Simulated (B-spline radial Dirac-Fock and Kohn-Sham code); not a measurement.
## Cf⁷⁺: photoemission with 1080 eV photons

System: the Cf⁷⁺ ion in the configuration [Rn] 5f5.

The run's input, task.json:

```json
{"items": [{
  "Z": 98,
  "q": 7,
  "cfg": [[1, 0, 2], [2, 0, 2], [2, 1, 6], [3, 0, 2], [3, 1, 6], [3, 2, 10], [4, 0, 2], [4, 1, 6], [4, 2, 10], [4, 3, 14], [5, 0, 2], [5, 1, 6], [5, 2, 10], [5, 3, 5], [6, 0, 2], [6, 1, 6]],
  "A": 251,
  "rrms": 5.8435,
  "do": ["binding", "quiet", "photo"],
  "hv": [40.81, 104.0, 113.0, 118.0, 119.0, 418.0, 853.0, 942.0, 1080.0, 1253.6, 2984.4, 12000, 17479.3, 22162.9, 30000, 80000]
}]}
```

Command: `python xray_run.py task.json out`

Model: a relativistic central-field model (Hartree-Slater potential of the initial state, Latter tail, multipole expansion of the photon field, Dirac-Fock thresholds). Program: a B-spline atomic structure program. The asymmetry parameter β is from the dipole term alone. Kinetic energies are from the vacuum level. Open shells are spread statistically over j, without multiplet splitting.

| subshell | electrons | binding (eV) | kinetic (eV) | σ (kb) | β |
| --- | --- | --- | --- | --- | --- |
| 4d5/2 | 6 | 1058.1 | 21.89 | 351 | -0.21 |
| 4f5/2 | 6 | 660.0 | 420.0 | 870 | 0.54 |
| 4f7/2 | 8 | 644.1 | 435.9 | ? | ? |
| 5s | 2 | 541.4 | 538.6 | 17.5 | 1.23 |
| 5p1/2 | 2 | 461.3 | 618.7 | 12.7 | 0.64 |
| 5p3/2 | 4 | 376.6 | 703.4 | 61.7 | 0.87 |
| 5d3/2 | 4 | 255.4 | 824.6 | 63.2 | 0.61 |
| 5d5/2 | 6 | 242.4 | 837.6 | 98.3 | 1.02 |
| 5f5/2 | 2.14 | 112.6 | 967.4 | 34.4 | 0.93 |
| 5f7/2 | 2.86 | 110.6 | 969.4 | 44.4 | 0.96 |
| 6s | 2 | 162.4 | 917.6 | 4.98 | 1.38 |
| 6p1/2 | 2 | 133.0 | 947.0 | 3.42 | 0.95 |
| 6p3/2 | 4 | 114.2 | 965.8 | 14.2 | 1.04 |

Q: What are σ and β for 4f7/2?

A: σ = 1130 kb, the largest of all subshells and 42 % of the total, and β = 0.59.

Values without a named source are computed, but for edge energies of neutral atoms, which are taken from tables.
